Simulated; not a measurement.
Gas-phase electronic energies from the program, PBE0-D4/def2-TZVP geometries. CBS: MP2 limit from def2 TZ/QZ plus the TZ coupled-cluster correction, frozen cores. One conformer a species, not always the lowest.

`B[SiH2]O[SiH2]F` + `OBC#CO` → `O[SiH2]O[SiH2]F` + `BC#CBO`  (redistribution)

```
          species  MP2/def2-QZVPP energy (Eh)
`B[SiH2]O[SiH2]F`                  -781.51166
         `OBC#CO`                  -252.92608
`O[SiH2]O[SiH2]F`                  -831.39154
         `BC#CBO`                  -203.15911
```

Problem. Work out ΔE.

Solution. ΔE = (-831.39154) + (-203.15911) − (-781.51166) − (-252.92608) = -0.11291 Eh = -70.9 kcal/mol. CCSD(T)/CBS gives -68.6 kcal/mol.

Largest T1 diagnostic among the species: 0.016.

From PBE to PBE0 (25 % exact exchange), in def2-TZVPP and without D4, ΔE moves by −1.3 kcal/mol.

Wall times of runs on species here: PBE0-D4/def2-TZVP vibrational analysis (3 runs), 1.8 to 2.3 min each. They ran on 2 to 4 threads of Arm Neoverse V1. Shared hosts; development build.
